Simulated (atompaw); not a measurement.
Mn (Z = 25): PAW (atompaw) pseudisation with LDA (PW92), scalar-relativistic reference atom.

Mn (Z = 25), PAW, made with atompaw 4.2.0.5 (LDA (PW92), scalar-relativistic). Core [Ne], reference 3s2 3p6 3d5 4s1.5 4p0 (charge +0.5). Waves: 3s (bound); 4s (bound); 3p (bound); 4p (bound, empty); 3d (bound); 3d channel at 0.5 Ry; 4f channel at -0.05 Ry; 4f channel at 2.25 Ry. Local part: troulliermartins scheme with l = 4 at 1 Ry, radius 1.85 bohr. Core correction: smooth core density matched at 1.85 bohr. Augmentation charge: gaussian compensation charge, radius 1.65 bohr; PAW radius 1.90 bohr; waves and projectors: bloechl.

All-electron outer shells of the reference configuration (LDA (PW92), scalar-relativistic, ld1.x):

```csv
shell,level (eV),outermost node (bohr),outermost maximum (bohr)
2p,-633.68,–,0.19
3s,-89.37,0.34,0.74
3p,-58.46,0.31,0.75
3d,-10.93,–,0.75
4s,-8.61,1.05,2.41
4p,-4.29,1.15,3.10
```

Q: Estimate the cutoffs (Ry, on a coarse ladder) from which the occupation-weighted sum of valence levels, in a spherical-Bessel basis at the reference potential, stays within 10 and 1 mRy of its value at 400 Ry.

A: 50 Ry and 55 Ry.

Q: What does a ghost test show?

A: No extra level below or beside the all-electron valence levels (s, p, d, f tested).

Q: Is the overlap operator S = 1 + Σ q|β⟩⟨β| positive definite (Bessel basis up to 400 Ry)?

A: Barely: its lowest eigenvalue is 0.005 (f channel).

Timing: the atompaw run behind this took 4.8 s of wall time on one thread (processor not recorded).
